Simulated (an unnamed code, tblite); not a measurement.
Removing an electron: AlMe2(CN) (C3H6AlN). Charge 0, multiplicity 1. Geometry: PBE0-D4/def2-SVP. The unnamed code, gas phase; energy differences of separate SCF runs; the oxidised species was run as a doublet alone.

Cartesian coordinates in Å:
```
Al -0.286 -0.034 -0.024
C 0.796 -1.649 0.014
H 1.294 -1.760 0.993
H 1.603 -1.605 -0.738
H 0.211 -2.563 -0.168
C 0.377 1.789 0.095
H 0.995 2.037 -0.786
H 1.030 1.919 0.975
H -0.429 2.536 0.156
C -2.220 -0.266 -0.205
N -3.370 -0.403 -0.312
```

The xTB rows come from tblite.

```
              level  −HOMO (eV)  vertical IE (eV)  −LUMO (eV)  HOMO–LUMO gap (eV)
           GFN1-xTB       11.57             14.44        6.59                4.98
           GFN2-xTB       10.42             13.37        6.58                3.84
   PBE-D4/def2-TZVP        7.12             10.02        2.54                4.58
r2SCAN-D4/def2-TZVP        7.39             10.15        2.29                5.10
  PBE0-D4/def2-TZVP        8.40             10.38        1.73                6.68
```

 Raw xTB energy differences between charge states are shifted by several eV; the methods need an empirical correction for them.
